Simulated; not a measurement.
Someone proposes this structure and relaxes it. GeH4, start shape: seesaw.

```xyz
5

Ge    -0.1464    -0.2536     0.0000
H     -0.1464    -0.2536     1.4641
H     -0.1464    -0.2536    -1.4641
H      1.3177    -0.2536     0.0000
H     -0.8785     1.0144     0.0000
```
Charge 0, spin multiplicity 1.

Q: Does this structure survive relaxation with frozen-core CCSD(T)/def2-TZVP, restricted, and what comes out?

A: After 7 energy evaluations the energy has fallen by 251.2 kJ/mol and the intended bonds are there, in a shape that is tetrahedral. The end point (Td): minimum.

Final distances Ge1–H2 1.533 Å, Ge1–H3 1.533 Å, Ge1–H4 1.533 Å, Ge1–H5 1.533 Å; angles at Ge1 109, 109, 109, 109, 109, 109°.

Bonds are judged by distance (1.2 times the sum of covalent radii, 1.32 for bridging hydrogen, 1.5 where pieces are held stiffly; atoms across a flat four-ring of two O, N, S or halogen bridges, and doubly bridged s-block atoms, are not joined).
